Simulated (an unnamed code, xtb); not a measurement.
Relaxing a trial structure of CH3Cl2Pb−

The starting geometry of this gas-phase singlet has its atoms placed at random.

```yaml
atoms:
  - { symbol: C, position_ang: [-0.2788, -0.0793, -0.7904] }
  - { symbol: Cl, position_ang: [-1.7418, 0.4832, 1.1199] }
  - { symbol: Cl, position_ang: [0.8668, -0.6271, 0.3532] }
  - { symbol: Pb, position_ang: [1.4161, 1.2217, -0.8914] }
  - { symbol: H, position_ang: [0.3782, -1.8897, 0.4079] }
  - { symbol: H, position_ang: [0.3291, 1.4206, 0.9967] }
  - { symbol: H, position_ang: [0.9452, -1.2777, -1.0128] }
```

One run relaxed it with r2SCAN-D4/def2-SVPD. What is a likely outcome?

It ends as a structure with Cl3 bridging H5 and C1, given below by its coordinates. Distances that change by over a tenth: C1–Cl3 (1.71 → 1.95 Å), C1–Pb4 (2.14 → 2.36 Å), Pb4–H6 (2.19 → 1.91 Å). Contacts that open: Cl3–Pb4 (2.30 → 3.33 Å), Cl3–H7 (1.51 → 2.34 Å). Contacts that close: C1–H7 (1.73 → 1.12 Å), Cl2–Pb4 (3.82 → 2.68 Å).

The energy falls by 9.88 eV over 26 steps:

```
step  E − E(last) (eV)
   1             9.883
   4             3.146
   7             1.300
   9             0.937
  12             0.110
  15             0.014
  18             0.002
  20             0.001
  23             0.000
  26             0.000
```

Final geometry (Å):

```
atom    x (Å)    y (Å)    z (Å)
   C   0.2305  -0.6796  -1.0478
  Cl  -2.0833   1.5151   0.9320
  Cl   0.7898  -1.3679   0.6874
  Pb   0.1119   1.6311  -0.5962
   H   0.4058  -2.6502   0.7971
   H   1.2252   1.5959   0.9498
   H   1.2349  -0.7928  -1.5391
```

From the same start GFN2-xTB ends elsewhere, in pieces: CH2ClPb + ClH.

From so rough a start the end depends on the optimiser's path, so another program may land elsewhere. The end wasn't checked by frequencies. Atoms past krypton carry core potentials, without spin–orbit terms. Run with the unnamed code, 99 s on 4 threads of Arm Neoverse N1 (shared host).
